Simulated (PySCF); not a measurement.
Cl$_{2}$Mn (SMILES [Cl][Mn][Cl]), sextet, geometry from GFN2-xTB (such geometries of metal compounds can be far from the true shape).

Here is a job for PySCF.
```python
from pyscf import gto, scf, dft

mol = gto.M(
    atom='''
Mn    0.00000000    0.00000000    0.00000000
Cl    0.00000000    0.00000000    1.97614452
Cl   -0.00000000   -0.00000000   -1.97614452
''',
    basis='sto-3g',
    spin=5,
    verbose=4,
)

mf = dft.UKS(mol)
mf.xc = 'pbe0'
mf.kernel()
mf.analyze()
```

### Question
Predict the dipole moment from PBE0/STO-3G (PySCF).

### Answer
0.00 D

### Question
Predict the nuclear repulsion energy from PBE0/STO-3G.

### Answer
266.3098 Eh

### Question
What total energy does PBE0/STO-3G give?

### Answer
-2048.740497 Ha

### Question
Predict the number of basis functions from PBE0/STO-3G.

### Answer
36

### Question
Give the <S^2> at the level PBE0/STO-3G.

### Answer
8.763

### Question
Give the HOMO energy at the level PBE0/STO-3G.

### Answer
-3.92 eV

These values belong to the state on which the SCF converged, which isn't shown to be the lowest.
